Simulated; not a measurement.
Correlation energies from several functionals, in hartree. Species: Ca10+ [Ne]; Hg [Hg]. All-electron calculation, non-relativistic Kohn-Sham, exchange-only PBE, spin-polarised, spherical densities, point nucleus. Program: a radial shooting solver on a logarithmic mesh with Libxc functionals. Every spin shell is full or empty, so the densities are truly spherical. Functionals are evaluated on that one density, not self-consistently.

functional     Ca10+       Hg
PW92         -1.0036  -8.3189
VWN5         -1.0084  -8.3526
PZ           -1.0027  -8.3258
Wigner      -0.54599  -4.3248
Chachiyo    -0.99070  -8.2273
PBE         -0.41469  -4.8992
LYP         -0.45680  -4.3425
P86         -0.51112  -5.5071
PW91        -0.47315  -5.2542
AM05        -0.90805  -7.8375
OP (B88)    -0.46939  -4.2533
TPSS        -0.41829  -4.8977
SCAN        -0.40241  -4.9418
r2SCAN      -0.40689  -4.9575
Tao-Mo      -0.37884  -4.7897

Of two timed runs behind this, the shorter took 0.15 s of wall time and the longer 0.43 s, on one thread (processor not recorded).
